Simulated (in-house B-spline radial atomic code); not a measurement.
Cf51+: [Kr] 4d10 4f1

Level of theory: Dirac-Kohn-Sham LC-wPBE, spherical fractional occupations, Fermi nucleus of rms radius 5.84348 fm; calculated with a radial B-spline atomic code at the basis-set limit.

Z_r = [3n² - l(l+1)]/(2<r>); Z_e = n√(-2ε); the last column is Slater's effective charge. Values are occupation-weighted means over j. An effective charge above Z reflects the relativistic contraction of the inner shells.

| shell | electrons | ε (eV) | <r> (bohr) | Z_r | Z_e | Slater |
| --- | --- | --- | --- | --- | --- | --- |
| 1s | 2 | -137610 | 0.0124 | 120.94 | 100.57 | 97.70 |
| 2s | 2 | -28359 | 0.05116 | 117.27 | 91.31 | 93.85 |
| 2p | 6 | -24013 | 0.04839 | 103.33 | 84.02 | 93.85 |
| 3s | 2 | -9121.9 | 0.1328 | 101.66 | 77.68 | 86.75 |
| 3p | 6 | -7904 | 0.1369 | 91.29 | 72.31 | 86.75 |
| 3d | 10 | -6743.6 | 0.1264 | 83.04 | 66.79 | 76.85 |
| 4s | 2 | -3988.6 | 0.2733 | 87.81 | 68.49 | 70.25 |
| 4p | 6 | -3551.9 | 0.2888 | 79.64 | 64.63 | 70.25 |
| 4d | 10 | -3105.5 | 0.2919 | 71.95 | 60.43 | 58.85 |
| 4f | 1 | -2726.6 | 0.2693 | 66.85 | 56.63 | 52.00 |

The least bound orbital is 4f7/2 at -2716 eV, while the most diffuse is 4p3/2 (<r> = 0.2988 bohr against 0.2708 bohr): energy order and size order differ.

Spin-orbit splittings of the orbital energies (j = l + 1/2 above j = l - 1/2 when positive): 2p 5266 eV, 3p 1253 eV, 3d 245.1 eV, 4p 393.2 eV, 4d 76.2 eV, 4f 23.72 eV.

For the 1s electron the small component carries 14.8 % of the norm, the zero-frequency Breit interaction raises the level by 639 eV, self-energy by 455.8 eV, and vacuum polarisation lowers it by 125.3 eV.

Caution: exact exchange at fractional occupations of open shells leaves self-interaction of up to several eV.

Cost: the run behind this took 2.1 s of wall time on one thread (processor not recorded).
